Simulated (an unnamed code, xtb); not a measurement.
## C5H3ClOSe: 4 structures ranked

4 gas-phase structures of C5H3ClOSe, from a drawn sample of its isomers (lower ones may exist). Each was relaxed with GFN2-xTB; where two conformers were screened, the lower at r2SCAN-D4/def2-SVP is listed:

A. `O=C1C=C[Se]C(Cl)=C1`, a singlet
B. `O=Cc1c[se]c(Cl)c1`, a singlet
C. `O=Cc1[se]ccc1Cl`, a singlet
D. `O=C1C=C[Se]C=C1Cl`, a singlet

Task: Estimate their order in r2SCAN-D4/def2-SVP energy at these geometries, lowest first.

Result: Calculated order at r2SCAN-D4/def2-SVP: C (0.0), B (5.0), D (5.3), A (5.6) kcal/mol. Less than 1 kcal/mol parts B and D; D and A, so the order within those pairs means little.

Energies above the lowest of each column, in kcal/mol; the last columns are at B3LYP-D3(BJ)/def2-SVP geometries:

```
structure  GFN2-xTB  HF/STO-3G  r2SCAN-D4/def2-SVP  B3LYP-D3(BJ)/def2-SVP  CCSD(T)/def2-SVP + ΔMP2/def2-TZVPP
        C       0.0        0.1                 0.0                    0.0                                 0.0
        B       4.9        0.0                 5.0                    4.8                                 4.0
        D       6.8        4.2                 5.3                    5.3                                 6.6
        A       7.1        6.1                 5.6                    5.3                                 6.6
```

Every level run on C puts it lowest or level with the lowest. Flexible structures stand in one conformer each, not always the lowest. ΔMP2 is the change of the MP2 energy from the smaller to the larger basis.

Over these structures GFN2-xTB departs from r2SCAN-D4/def2-SVP by 0.8 kcal/mol on average once a common shift is removed. The r2SCAN-D4/def2-SVP energy: about 2.4 s on a shared host (unnamed code).

Hardware for the timed runs behind this: 4 threads of Arm Neoverse V1. The machines were shared with other jobs. The unnamed code was a development build.
